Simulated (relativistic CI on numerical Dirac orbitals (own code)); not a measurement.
## At5+: sensitivity of the levels to the model

Base calculation: Dirac-Coulomb-Breit CI, orbitals from a KLI potential per configuration, QED by a radiative potential, valence Slater integrals scaled by 0.85, P86 correlation energy added to each configuration.

Configurations in the expansion (outside the closed core [Xe] 4f14): 5d¹⁰6s², 5d¹⁰6s6p, 5d¹⁰6s6d, 5d¹⁰6s6f, 5d¹⁰6s5f, 5d¹⁰6s7s, 5d¹⁰6p6d, 5d⁹6s²5f, 5d¹⁰6s7p, 5d⁹6s²6p, 5d¹⁰6p², 5d⁹5f6p², 5d¹⁰6d², 5d⁹5f6d², 5d¹⁰5f², 5d⁹5f³. Double excitations out of closed p, d and f shells are left out; levels of such configurations are missing from the list, as are those of other unlisted configurations, and high levels can miss mixing partners. These lack a partner that the ground configuration has and come out too high: 5d⁹6s²6p.

Variants: (1) no correlation estimate; (2) valence Slater integrals scaled by 0.75; (3) configuration mixing switched off; (4) non-relativistic limit. Shifts of the energy above 5d¹⁰6s² ¹S0, in cm⁻¹, for the lowest level and the first level of each name with at least 55 % of one term (blank where a level changes its place among those of its configuration and J or its character, or is not in the variant):

| Level | Base | Δ(1) | Δ(2) | Δ(3) | Δ(4) |
| --- | --- | --- | --- | --- | --- |
| 5d¹⁰6s² ¹S0 | 0 | 0 | 0 | 0 | 0 |
| 5d¹⁰6s6p ³P°0 | 83578 | -1772 | +1240 | -430 | -16253 |
| 5d¹⁰6s6p ³P°1 | 90157 | -1783 | +840 | +966 | -22833 |
| 5d¹⁰6s6p ³P°2 | 123694 | -1779 | +1007 | +201 | -56369 |
| 5d¹⁰6s6p ¹P°1 | 143958 | -1836 | -1002 | +8407 | -50462 |
| 5d¹⁰6p² ³P0 | 212581 | -3096 | -906 | -4268 | -44572 |
| 5d¹⁰6p² ¹D2 | 242764 | -3272 | +421 | +3269 |  |
| 5d¹⁰6p² ³P1 | 243216 | -3115 | -91 | -3427 | -75208 |
| 5d¹⁰6s6d ³D1 | 272176 | -4099 | -592 | -4055 | -60018 |
| 5d¹⁰6s6d ³D2 | 272463 | -3873 | -378 | -2916 | -60305 |
| 5d¹⁰6s6d ³D3 | 277136 | -4099 | -635 | -4042 | -64978 |
| 5d¹⁰6s5f ³F°3 | 281763 | -1538 | -93 | -1954 | -70562 |
| 5d¹⁰6s5f ³F°2 | 281822 | -1499 | -119 | -2075 | -70621 |
| 5d¹⁰6s5f ³F°4 | 282268 | -1476 | -188 | -2373 | -71067 |
| 5d¹⁰6s5f ¹F°3 | 289759 | -1522 | -942 | -615 | -72995 |
| 5d¹⁰6s7s ³S1 | 293612 | -4274 | -627 | -4087 | -38982 |
| 5d⁹6s²6p ³P°2 | 308968 | -4490 | -74 | -3970 | +83797 |
| 5d¹⁰6s7p ³P°0 | 332772 | -4627 | -656 | -3710 | -43921 |
| 5d¹⁰6s7p ³P°1 | 333538 | -4624 | -685 | -3417 | -44688 |
| 5d⁹6s²6p ³F°2 | 340913 | -4470 | -266 | -4110 | +56346 |
| 5d¹⁰6s7p ³P°2 | 346156 | -4625 | -641 | -3808 | -57305 |
| 5d¹⁰6s7p ¹P°1 | 348236 | -4608 | -769 | -2608 | -55155 |

At this charge configurations can still be misplaced by up to about 7 % of their energy. Levels and lines within the n = 5 or 6 shells can be off by up to 10 % or somewhat more, and those that change n by about 2 %, since core polarisation is missing. Levels that differ in their count of f electrons can be misplaced by several ten thousand cm⁻¹, since the correlation energy of f electrons is missing or only estimated; rates across such gaps can be off by orders of magnitude.

Ionisation energy from the two ground configurations alone: base 73.01 eV; no correlation estimate 71.85 eV. The NIST ASD value (theoretical) is 72 eV.

LS names give the leading component of a level, which can be under half, so a name can repeat, a term be missing and a line seem to break the LS rules.

Time and hardware: 5 timed runs behind this took 2.3 to 2.9 s of wall time each (median 2.7 s), on one thread of Intel Xeon Platinum 8375C (Ice Lake). The hosts were shared, so the times are rough.
